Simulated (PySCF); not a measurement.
F2GaH4N, neutral, multiplicity 1. Atoms are numbered in the order given.

```xyz
8

Ga     0.2612     0.3453     0.0000
H      0.5185     1.8775     0.0000
F      0.5657    -0.6142     1.4642
F      0.5657    -0.6142    -1.4642
N     -1.7821    -0.1124     0.0000
H     -2.4638     0.6467     0.0000
H     -1.9293    -0.6934     0.8287
H     -1.9293    -0.6934    -0.8287
```
Charge 0, spin multiplicity 1.

The structure is a stationary point at ωB97X-D3(BJ)/def2-SVP.

These are TDDFT-PBE/def2-SVPD in PySCF 2.14.0 values and carry that method's errors.

Vertical excitations. Gas-phase values at a fixed geometry. State labels are in the subgroup Cs.

```json
[
 {"state": "S1", "symmetry": "A'", "energy (eV)": "6.35", "λ (nm)": "195", "f": "0.043", "main pairs": "HOMO→LUMO 98 %"},
 {"state": "S2", "symmetry": "A\"", "energy (eV)": "6.71", "λ (nm)": "185", "f": "0.005", "main pairs": "HOMO−1→LUMO 99 %"},
 {"state": "S3", "symmetry": "A\"", "energy (eV)": "6.91", "λ (nm)": "179", "f": "0.001", "main pairs": "HOMO−3→LUMO 99 %"},
 {"state": "S4", "symmetry": "A'", "energy (eV)": "6.95", "λ (nm)": "179", "f": "0.065", "main pairs": "HOMO−2→LUMO 98 %"},
 {"state": "S5", "symmetry": "A'", "energy (eV)": "7.54", "λ (nm)": "164", "f": "0.088", "main pairs": "HOMO→LUMO+1 83 %"},
 {"state": "S6", "symmetry": "A'", "energy (eV)": "7.71", "λ (nm)": "161", "f": "0.007", "main pairs": "HOMO−4→LUMO 88 %"},
 {"state": "S7", "symmetry": "A\"", "energy (eV)": "7.81", "λ (nm)": "159", "f": "0.007", "main pairs": "HOMO−1→LUMO+1 87 %"},
 {"state": "S8", "symmetry": "A\"", "energy (eV)": "7.94", "λ (nm)": "156", "f": "0.008", "main pairs": "HOMO−3→LUMO+1 54 %, HOMO→LUMO+2 43 %"},
 {"state": "S9", "symmetry": "A'", "energy (eV)": "7.95", "λ (nm)": "156", "f": "0.018", "main pairs": "HOMO−2→LUMO+1 98 %"},
 {"state": "S10", "symmetry": "A\"", "energy (eV)": "7.96", "λ (nm)": "156", "f": "0.001", "main pairs": "HOMO−5→LUMO 95 %"},
 {"state": "T1", "symmetry": "A'", "energy (eV)": "6.13", "λ (nm)": "202", "f": "0", "main pairs": "HOMO→LUMO 99 %"},
 {"state": "T2", "symmetry": "A\"", "energy (eV)": "6.66", "λ (nm)": "186", "f": "0", "main pairs": "HOMO−1→LUMO 100 %"},
 {"state": "T3", "symmetry": "A'", "energy (eV)": "6.77", "λ (nm)": "183", "f": "0", "main pairs": "HOMO−2→LUMO 98 %"},
 {"state": "T4", "symmetry": "A\"", "energy (eV)": "6.81", "λ (nm)": "182", "f": "0", "main pairs": "HOMO−3→LUMO 100 %"}
]
```
Triplets are in the Tamm–Dancoff approximation, which puts them higher than full response would, so one can lie above its singlet here.
